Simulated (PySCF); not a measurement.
Two-dimensional NMR puzzle

Compound of formula C6H16OSi2. Correlations simulated from computed shifts and the bond graph:

HSQC (one-bond C–H):
| δH | δC |
| --- | --- |
| 0.90 | -1.2 |
| 0.88 | 8.8 |
| 0.82 | 14.7 |
| 0.37 | -1.2 |
| 0.09 | -0.4 |

COSY cross peaks (H two or three bonds apart, from the bond graph; peaks can be absent where the dihedral angle is near 90°):
| δH | δH |
| --- | --- |
| 4.78 | 0.90 |
| 4.78 | 0.37 |
| 0.90 | 0.37 |
| 0.88 | 0.82 |

HMBC (two and three bonds, from the bond graph):
| δH | δC |
| --- | --- |
| 4.78 | -1.2 |
| 0.90 | -1.2 |
| 0.88 | 14.7 |
| 0.82 | 8.8, -0.4 |
| 0.37 | -1.2 |
| 0.09 | 14.7, -0.4 |

Calculated, not measured (PySCF 2.14.0 with density-fitted response routines): shielding tensors at PBE0/pcSseg-1 (GIAO), coordinates at the GFN2-xTB level. One averaged value for each set of equivalent atoms, non-relativistic Hamiltonian, one conformer, in vacuum.

References, each an isolated molecule treated in the same way: TMS for ¹H (σref 31.72), ¹³C (σref 186.93).

Exchangeable hydrogens are left out of these lists.

Which molecule is this?

## Answers

SMILES C1[SiH](O[Si](CC)(C)C)C1.

Mapped SMILES: `[CH3:1][CH2:2][Si:3]([CH3:4])([CH3:5])[O:6][SiH:7]1[CH2:8][CH2:9]1`; H(Xn) means a hydrogen on atom n. Ha(C8), Ha(C9) are cis to O6 on the ring; Hb(C8), Hb(C9) are trans to O6 on the ring.

- δC 14.7 is C2, an sp3 CH2 bonded to Si (δH 0.82).
- δC 8.8 is C1, a methyl carbon (δH 0.88).
- δC -0.4 is C4/C5, a methyl carbon bonded to Si (δH 0.09).
- δC -1.2 is C8/C9, a three-membered-ring carbon (δH 0.37, 0.90).
- COSY links 4.78–0.90, 4.78–0.37, 0.90–0.37, 0.88–0.82.

The shifts were computed for this structure.

Shifts are as computed. Against solution values, carbons near 30 ppm lie about +3 ppm off and those near 130 ppm about +5 ppm. Of 1211 compounds with measured shifts, 218 miss one by over three times the rms of a fit or turn the order of signals round; such compounds aren't used in these exercises.

The PBE0/pcSseg-1 NMR shielding run behind this (25 atoms in its input) took 61 s on one thread (processor not recorded).
